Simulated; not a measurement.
The input (input.yaml):

```yaml
crystal:
  periodic: [false, false, false]
  atoms:
    - { symbol: B, position_ang: [0.0, 0.0, 0.0] }
    - { symbol: F, position_ang: [0.0, 0.0, 1.67] }
    - { symbol: Cl, position_ang: [1.6108, 0.0, -0.93] }
    - { symbol: Cl, position_ang: [-1.6108, 0.0, -0.93] }
    - { symbol: Cl, position_ang: [0.0903, -2.0478, 0.6811] }
    - { symbol: H, position_ang: [0.047, -1.0669, 1.6505] }
basis:
  gaussian: { orbitals: def2-SVP }
hamiltonian:
  xc: hf
relax:
  f_tol: 0.15
  max_steps: 25
  restrain:
    - { distance: [0, 4], at: 3.06, k: 30.0 }
    - { distance: [5, 1], at: 2.12, k: 30.0 }
    - { distance: [0, 1], at: 1.32, k: 30.0 }
    - { distance: [5, 4], at: 1.37, k: 30.0 }
output:
  orbitals: {}
```

Launched with:

```bash
$ dft run input.yaml --threads 1 --pin off --max-ram 2048MiB --backend cpu --events-out ev --progress --plain --runs-dir out
```

Hardware: 1 thread of Intel(R) Xeon(R) Platinum 8259CL CPU @ 2.50GHz (Skylake/Cascade Lake) (shared host).

Q: Roughly how long does this run take, and how much memory?

A: 18 s, with a peak of 0.19 GiB, for 7 ionic steps.
